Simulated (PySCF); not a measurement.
Lowest triplet excitation (TDA) (eV) of eight silicon and germanium compounds: TDA-PBE beside TDA-ωB97X, computed with PySCF for isolated molecules in the bases named; differences from unrounded values. The eight are the first of their class met in an unordered collection, after screening for sound electronic states; none was chosen by its value. Each molecule has one DFT geometry for both levels.

| molecule | basis | TDA-ωB97X | TDA-PBE | difference |
|---|---|---|---|---|
| C2H9ClOSi2, SMILES O([Si@H](Cl)[SiH2]C)C | def2-SVPD | 6.06 | 5.35 | -0.71 |
| C3H7NOSi, SMILES N1=C([SiH3])OCC1 | def2-SVPD | 4.44 | 4.12 | -0.32 |
| Ge(F)(SH)3 (FGeH₃S₃), SMILES [SH][Ge]([SH])([F])[SH] | def2-SVPD | 5.20 | 4.17 | -1.04 |
| Si(Me)(OH)2(PH2) (CH7O2PSi), SMILES C[Si](O)(O)P | def2-SVPD | 5.91 | 5.25 | -0.66 |
| Se(SH)(GeH3) (GeH4SSe), SMILES [GeH3][Se]S | def2-SVPD | 3.28 | 2.93 | -0.35 |
| CH5FN2Si2, SMILES N1[Si@@H](C=N[SiH2]1)F | def2-SVPD | 2.97 | 2.70 | -0.28 |
| C₄H₉FSi, SMILES F/C=C\[SiH2]CC | def2-SVPD | 4.16 | 4.14 | -0.02 |
| C2H8ClNSi, SMILES C[C@H](N)[SiH2]Cl | def2-SVPD | 6.66 | 4.79 | -1.87 |

TDA-PBE lies below TDA-ωB97X in 8 and above it in 0 of the eight; the mean signed difference is -0.66 and the largest -1.87 eV.
